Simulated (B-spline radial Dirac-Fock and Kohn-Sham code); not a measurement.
## Photoelectron lines of Co at 8910 eV

System: the free cobalt atom, [Ar] 3d7 4s2.

These are calculated numbers from a radial finite-basis atomic code; the model is Dirac-Hartree-Slater photoionisation with all multipoles and Dirac-Fock thresholds. The asymmetry parameter β is from the dipole term alone. Kinetic energies are from the vacuum level. Open shells are spread statistically over j, without multiplet splitting.

```csv
subshell,electrons,binding (eV),kinetic (eV),σ (kb),β
1s,2,7722.5,1187.5,?,?
2s,2,942.8,7967.2,1.54,2.00
2p1/2,2,808.6,8101.4,0.366,0.84
2p3/2,4,794.1,8115.9,0.674,0.83
3s,2,119.5,8790.5,0.222,2.00
3p1/2,2,77.66,8832.3,0.0474,0.79
3p3/2,4,75.85,8834.2,0.0872,0.78
3d3/2,2.8,12.70,8897.3,0.00112,0.33
3d5/2,4.2,12.49,8897.5,0.00160,0.33
4s,2,7.11,8902.9,0.0133,2.00
```

Task: What are σ and β for 1s?

Result: σ = 21.5 kb, the largest of all subshells and 88 % of the total, and β = 2.00.

Run: 2.8 s of CPU time on 1 thread of Neoverse-V2 (shared host), peak memory 0.46 GiB.
